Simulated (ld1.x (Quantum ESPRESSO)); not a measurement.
Building the TM potential for La (Z = 57) (PW91, scalar-relativistic).

La (Z = 57), norm-conserving Troullier–Martins (Kleinman–Bylander form), made with ld1.x (Quantum ESPRESSO) 7.5 (PW91, scalar-relativistic). Core [Kr] 4d10, reference 4f0 5s2 5p6 5d2 6s1 6p0. Waves: 5s (bound): rc 2.30 bohr; 5p (bound): rc 2.30 bohr; 4f (bound, empty): rc 0.90 bohr; 5d (bound): rc 3.20 bohr. Local part: the d channel. Core correction: Bessel-smoothed model core, default radius (core density twice the valence density).

Occupied shells without a wave of their own: 6s. They enter only through the test configuration that unscreens the potential, and ld1.x also counts them in the model core charge.

What the tests gave:

* Cutoffs needed: 30 Ry and 45 Ry (the cutoffs (Ry, on a coarse ladder) from which the occupation-weighted sum of valence levels, in a spherical-Bessel basis at the reference potential, stays within 10 and 1 mRy of its value at 400 Ry) The cutoffs count occupied waves only; the empty 4f level needs 300 Ry at the loose tolerance.
* Ghost test: ghost state, extra bound levels that the all-electron valence spectrum of the same l lacks: s at -511.4 eV; a true bound ghost makes a file unfit for plane-wave use (spherical-Bessel basis up to 400 Ry, 20 bohr box)
* Configuration tests: 2 of 7 tests not solved or not reliable; not counted: 4f0 5s2 5p5 5d1 6s2 6p0 (solver errors, printed error -10.1 eV); 4f1 5s2 5p6 5d0 6s2 6p0 (solver errors, printed error -39.3 eV)

Note: ghost state, extra bound levels that the all-electron valence spectrum of the same l lacks: s at -511.4 eV. A true bound ghost makes a file unfit for plane-wave use. The potential misses its own reference levels by up to 0.4 eV. ld1.x takes every shell without a wave as core, so the model core holds the 6s electrons as well and exchange and correlation see them twice. This cancels in the reference configuration, but the file is broken for other ones, and its errors say nothing about a proper core correction.

Generation and tests took about 6.4 s on one core of a shared server CPU.
